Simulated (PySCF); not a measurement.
C2H8AlNO.
Bonds: C1–N2, N2–Al3, Al3–O4, O4–C5. Hydrogens: H6, H7, H8 on C1; H9 on N2; H10 on Al3; H11, H12, H13 on C5.

Computed by this run: PySCF, PBE0-D3(BJ)/def2-SVP geometry optimisation, gas phase; density fitting, grid level 1; the optimiser is geomeTRIC in internal coordinates, started from a GFN2-xTB structure with every atom displaced at random (about 0.01 Å).

Step 0: E = -12323.9448 eV
```
atom  x, y, z in Å  |  force x, y, z in eV/Å
C1     -2.6596   -0.3822   -0.4699    0.091   1.809  -0.284
N2     -1.2356   -0.4851   -0.5140    0.442   0.415   0.504
Al3    -0.0652    0.5084    0.3818    1.118  -0.562  -0.400
O4      1.6224    0.3302    0.3019   -1.633  -0.032  -0.200
C5      2.9721    0.1636    0.2230   -0.684   0.778   0.287
H6     -2.9437    0.4672    0.1940   -0.051  -0.380  -0.162
H7     -3.0830   -0.1348   -1.4629   -0.131  -0.089   0.033
H8     -3.1403   -1.2641   -0.1063   -0.643  -1.073   0.468
H9     -0.9530   -1.2259   -1.1174    0.447  -0.636  -0.524
H10    -0.5203    1.6103    1.3256   -0.516   0.632   0.509
H11     3.4576    1.1371    0.3523    0.467   0.190  -0.043
H12     3.2635   -0.2605   -0.7231    0.449  -0.394  -0.838
H13     3.2906   -0.4826    1.0220    0.643  -0.659   0.652
```

Step 1: E = -12324.1123 eV
```
atom  x, y, z in Å  |  force x, y, z in eV/Å
C1     -2.6200   -0.3738   -0.4821   -0.071  -0.161   0.057
N2     -1.1788   -0.4372   -0.4794   -0.126  -0.048  -0.017
Al3    -0.0780    0.5946    0.4515    0.095  -0.085  -0.046
O4      1.5610    0.3086    0.2743    0.180  -0.001  -0.026
C5      2.9225    0.1346    0.1979   -0.113  -0.003   0.085
H6     -2.9683    0.4373    0.1772    0.000   0.005   0.028
H7     -3.0394   -0.1626   -1.4820   -0.036  -0.011  -0.056
H8     -3.0997   -1.3081   -0.1155    0.075   0.149  -0.063
H9     -0.8236   -1.1770   -1.0816    0.008   0.129   0.095
H10    -0.6466    1.7192    1.4071   -0.008  -0.029  -0.040
H11     3.4616    1.0929    0.3116    0.032   0.011  -0.018
H12     3.2296   -0.3076   -0.7709   -0.047   0.030   0.062
H13     3.2855   -0.5391    0.9987    0.010   0.015  -0.060
```

**Question.** Estimate the geometry and energy of step 2. (The exact step hangs on the optimiser's Hessian estimate; all steps are aligned on step 1, rigid shifts and turns removed.)

**Answer.** E = -12324.1143 eV, largest force 0.140 eV/Å
```
atom  x, y, z in Å  |  force x, y, z in eV/Å
C1     -2.6603   -0.3672   -0.4787   -0.017   0.048   0.069
N2     -1.2192   -0.4470   -0.4879    0.033  -0.095  -0.068
Al3    -0.0515    0.5411    0.4106   -0.028   0.102   0.092
O4      1.5980    0.2919    0.2648   -0.071  -0.056  -0.045
C5      2.9623    0.1529    0.2182   -0.017  -0.022  -0.023
H6     -2.9932    0.4454    0.1880    0.014  -0.006  -0.003
H7     -3.0896   -0.1513   -1.4756    0.025  -0.003   0.000
H8     -3.1441   -1.2931   -0.1111    0.031   0.018  -0.011
H9     -0.8879   -1.1887   -1.0961    0.039  -0.019  -0.023
H10    -0.6113    1.6700    1.3618   -0.016   0.020   0.010
H11     3.4804    1.1232    0.3351   -0.012   0.006   0.001
H12     3.2908   -0.2831   -0.7439    0.026   0.004   0.006
H13     3.3313   -0.5124    1.0214   -0.005   0.002  -0.004
```

The energy changes by -0.0021 eV. The first-order estimate −F·Δx gives -0.0202 eV and the mean of the old and new forces, exact on a quadratic surface, -0.0018 eV. The step makes an angle of 77° with the force vector and moves no atom by more than 0.076 Å.

The cost below is that of the whole optimisation. Time: 21 s wall; peak memory 0.46 GiB. Hardware: one thread of an Arm Neoverse V2, shared host.
